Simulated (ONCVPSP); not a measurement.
BLYP ONCV dataset for Ac, scalar-relativistic all-electron reference.

The input file (ONCVPSP 4.0.1):

```
# ATOM AND REFERENCE CONFIGURATION
# atsym  z   nc   nv     iexc    psfile
  Ac 89.00   14    3  -106131      upf
#
#   n    l    f
    1    0    2.00
    2    0    2.00
    2    1    6.00
    3    0    2.00
    3    1    6.00
    3    2   10.00
    4    0    2.00
    4    1    6.00
    4    2   10.00
    4    3   14.00
    5    0    2.00
    5    1    6.00
    5    2   10.00
    6    0    2.00
    6    1    6.00
    6    2    1.00
    7    0    2.00
#
# PSEUDOPOTENTIAL AND OPTIMIZATION
# lmax
    3
#
#   l,   rc,      ep,       ncon, nbas, qcut
    0    3.05    0.00    4    8    2.50
    1    2.15    0.00    4    8    4.50
    2    3.70    0.00    4    8    4.40
    3    3.00    0.30    4    8    3.80
#
# LOCAL POTENTIAL
# lloc, lpopt,  rc(5),   dvloc0
    4    3    1.60    4.00
#
# VANDERBILT-KLEINMAN-BYLANDER PROJECTORs
# l, nproj, debl
    0    1    1.40
    1    2    1.70
    2    2    1.00
    3    3    1.60
#
# MODEL CORE CHARGE
# icmod, fcfact, rcfact
    1    0.65    0.00
#
# LOG DERIVATIVE ANALYSIS
# epsh1, epsh2, depsh
   -2.00    5.00    0.02
#
# OUTPUT GRID
# rlmax, drl
    6.00    0.01
#
# TEST CONFIGURATIONS
# ncnf
    4
# nvcnf
#   n    l    f
    3
    6    1    6.00
    6    2    1.00
    7    0    1.00
#
    3
    6    1    6.00
    6    2    1.00
    7    0    0.00
#
    3
    6    1    6.00
    6    2    0.00
    7    0    0.00
#
    3
    6    1    6.00
    6    2    2.00
    7    0    0.00
#
```

Command:

```bash
oncvpsp.x < Ac.dat > Ac.out
```

Output (shortened: citation, most of the input echo, consistency checks and plot data are left out):

```
ONCVPSP  (Optimized Norm-Conservinng Vanderbilt PSeudopotential)
scalar-relativistic version 4.0.1

#   n    l    f        energy (Ha)
    1    0    2.00    -3.9370903E+03
    2    0    2.00    -7.2680785E+02
    2    1    6.00    -6.1003369E+02
    3    0    2.00    -1.8122579E+02
    3    1    6.00    -1.4854215E+02
    3    2   10.00    -1.1881374E+02
    4    0    2.00    -4.5011817E+01
    4    1    6.00    -3.4327903E+01
    4    2   10.00    -2.3109914E+01
    4    3   14.00    -1.1039953E+01
    5    0    2.00    -9.6472553E+00
    5    1    6.00    -6.4236892E+00
    5    2   10.00    -2.9329496E+00
    6    0    2.00    -1.4844522E+00
    6    1    6.00    -7.3091127E-01
    6    2    1.00    -7.6065528E-02
    7    0    2.00    -1.3907575E-01

Reference configufation results
  iterations    29
  all-electron total energy (Ha)   -2.57050852D+04

Begin loop to  construct optimized pseudo wave functions
and semi-local pseudopoentials for all angular momenta

Calculating optimized projector #   1

 for l=   0

    Fraction of norm inside rc  0.175112
    Optimizing pswf for qcut=   2.50 a_B^-1,  ecut=   3.13 Ha

optimize: ERROR ps0norm > uunorm, code will stop
```

The run stopped because the continuity conditions at rc already need more norm inside rc than the all-electron wave has, so norm conservation cannot be met.

The run took about 0.48 s on one core of a shared server CPU.
